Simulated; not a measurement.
All-electron atom: At2+ in [Hg] 6p3 (the NIST ground configuration).

Method: Dirac Kohn-Sham, PBE, spin-unpolarised, spherical densities, point nucleus; open shells are shared between the two j in proportion to 2j + 1; computed with a radial shooting solver on a logarithmic mesh with Libxc functionals.

Energy parts (eV):
part                       energy
total                  -623863.19
kinetic                 736905.17
electron-nucleus      -1586215.77
Hartree                 236743.13
exchange-correlation    -11295.72

Orbitals (lengths in bohr, moments of r in powers of bohr; r(max) is where P^2 peaks):
orbital  occ.  eigenvalue (eV)      <r^2>    r(max)       <r^4>      <r>
1s1/2       2        -95777.74  0.0003248  0.009289   2.949e-07  0.01528
2s1/2       2        -17362.05   0.004850   0.05453  0.00004160  0.06355
2p1/2       2        -16693.64   0.003395   0.03964  0.00002434  0.05196
2p3/2       4        -14092.85   0.004571   0.04771  0.00004102  0.06126
3s1/2       2        -4249.834    0.03139    0.1535    0.001493   0.1652
3p1/2       2        -3947.908    0.02843    0.1428    0.001286   0.1559
3p3/2       4        -3361.584    0.03470    0.1590    0.001886   0.1728
3d3/2       4        -2871.700    0.02633    0.1231    0.001222   0.1498
3d5/2       6        -2748.459    0.02801    0.1275    0.001368   0.1549
4s1/2       2        -1015.483     0.1489    0.3439     0.03191   0.3630
4p1/2       2        -883.1361     0.1503    0.3409     0.03330   0.3632
4p3/2       4        -736.7151     0.1803    0.3733     0.04774   0.3983
4d3/2       4        -522.6887     0.1847    0.3632     0.05336   0.4000
4d5/2       6        -495.3953     0.1948    0.3729     0.05924   0.4110
4f5/2       6        -216.5277     0.2044    0.3254     0.07885   0.4149
4f7/2       8        -210.0336     0.2102    0.3298     0.08329   0.4208
5s1/2       2        -204.9443     0.6972    0.7370      0.6921   0.7892
5p1/2       2        -157.7147     0.7839    0.7676      0.8959   0.8347
5p3/2       4        -127.8877     0.9526    0.8421       1.328   0.9201
5d3/2       4         -60.8012      1.382    0.9496       3.054    1.098
5d5/2       6         -56.8634      1.475    0.9773       3.491    1.134
6s1/2       2         -37.1135      3.986     1.694       23.21    1.887
6p1/2       1         -25.8274      5.354     1.916       43.07    2.181
6p3/2       2         -22.0496      6.632     2.136       65.82    2.429

The highest occupied level is 6p3/2 at -22.050 eV. The density falls to 0.001 e/bohr^3 at r = 4.04 bohr.

Run time: the calculation behind this took 0.2 s of wall time on one thread (processor not recorded).
